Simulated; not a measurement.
Total energies of Ga(NCMe)H3 (C2H6GaN) from the program at PBE0-D4/def2-TZVP, gas phase (1 Eh = 27.2114 eV = 2625.5 kJ/mol). The reference geometry is relaxed at r2SCAN-D4/def2-SVP.

```tsv
state	geometry	energy (Eh)
charge 0 singlet	reference	-2059.03111
charge 1 doublet	reference	-2058.68037
charge 1 doublet	relaxed at r2SCAN-D4/def2-SVP	-2058.71102
free Ga atom (doublet)	–	-1924.55212
free N atom (quartet)	–	-54.54382
free C atom (triplet)	–	-37.80537
free H atom (doublet)	–	-0.50104
```

(1) Work out the vertical ionisation energy to the doublet.

(2) How much does the charge 1 doublet relax, and what is the adiabatic ionisation energy?

(3) What is the binding energy per atom against free atoms?

(1) E(charge 1 doublet) − E(charge 0 singlet) = -2058.68037 − (-2059.03111) = 0.35074 Eh = 9.54 eV. For comparison, −ε of the highest occupied level is 7.28 eV at this level, 2.26 eV less.

(2) Relaxation: -2058.68037 − (-2058.71102) = 0.03065 Eh = 0.83 eV. Adiabatic ionisation energy: 0.32009 Eh = 8.71 eV, without zero-point energy. 

(3) Atoms: 1 × (-1924.55212) + 1 × (-54.54382) + 2 × (-37.80537) + 6 × (-0.50104) = -2057.71292 Eh. Binding: -2057.71292 − (-2059.03111) = 1.31819 Eh = 35.87 eV, or 3.59 eV for each of 10 atoms (no zero-point energy, no counterpoise term).

Cost: 3 timed runs behind this (PBE0-D4/def2-TZVP single point; inputs of 10 atoms) needed 1.4 to 6 s of wall time each, on 4 threads of AMD EPYC 7B13. Launch command: `dft run in.yaml --threads 4 --pin off --events-out ev --progress --plain --max-ram 3916MiB`. The hosts were shared, so the times are rough. The program was a development build.
